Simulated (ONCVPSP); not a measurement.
## radium, ONCV: configuration errors across variants

radium, optimised norm-conserving Vanderbilt (ONCV), made with ONCVPSP 4.0.1 (PBEsol, scalar-relativistic). Core [Xe] 4f14 5d10, reference 6s2 6p6 7s1.75 7p0.25. Waves: 6s+7s: rc 2.85 bohr, ncon 5, nbas 8, qcut 3.7 1/bohr, 3 projectors, debl 3.7 Ha; 6p+7p: rc 3.05 bohr, ncon 3, nbas 6, qcut 5.4 1/bohr, 3 projectors, debl 3 Ha; d scattering state at 0.34 Ha: rc 2.30 bohr, ncon 4, nbas 8, qcut 3.7 1/bohr, 3 projectors, debl 2.3 Ha; f scattering state at 0.19 Ha: rc 2.55 bohr, ncon 4, nbas 7, qcut 4.2 1/bohr, 2 projectors, debl 3.1 Ha. Local part: polynomial inside 2.10 bohr (lpopt 5, dvloc0 2 Ha). Core correction: Teter function, fcfact 1.75, rcfact 1.4.

In the d channel the program set the typed energies aside and used 0.050, 2.350, 4.650 Ha.

All-electron excitation energies from the reference (eV): (1) 6s2 6p6 7s2 7p0 -0.583; (2) 6s2 6p6 7s1 7p0 4.889; (3) 6s2 6p6 7s0 7p0 14.965; (4) 6s2 6p6 7s1.5 7p0 1.602.

1 further variants failed, have other tests or too few solved ones, and are left out.

A true bound ghost makes a file unfit for plane-wave use even where its test errors are small: the radial tests pick states by their node count and pass the ghost by.

Errors AE − PS in meV (a dash: test not solved or not reliable):

| change | (1) | (2) | (3) | (4) | bound ghosts | GHOST(+) flags above zero |
| --- | --- | --- | --- | --- | --- | --- |
| base | -0.1 | -1.1 | -4.7 | -0.4 | d | s, d |
| d: qcut 2.5 | -0.1 | -1.1 | -4.7 | -0.4 | d | s, d |
| local potential polynomial inside 2.10 bohr (lpopt 5, dvloc0 5 Ha) | -0.1 | -1.1 | -4.7 | -0.4 | d | d |
| p: rc 2.14 | -0.1 | -1.2 | -5.8 | -0.4 | d | s, d |
| f: ncon 5, nbas 8 | -0.1 | -1.1 | -4.7 | -0.4 | d | s, d |
| d: qcut 2.1 | -0.1 | -1.1 | -4.7 | -0.4 | d | s, d |

(1) Give the same row for: core correction none.

Answers

(1) -0.1, -1.0, -3.3, -0.4; bound ghosts: d; GHOST(+) flags above zero: s, d.

Cost: 7 timed runs behind this needed 9.2 to 11 s of wall time each (median 10 s), on one thread (processor not recorded).
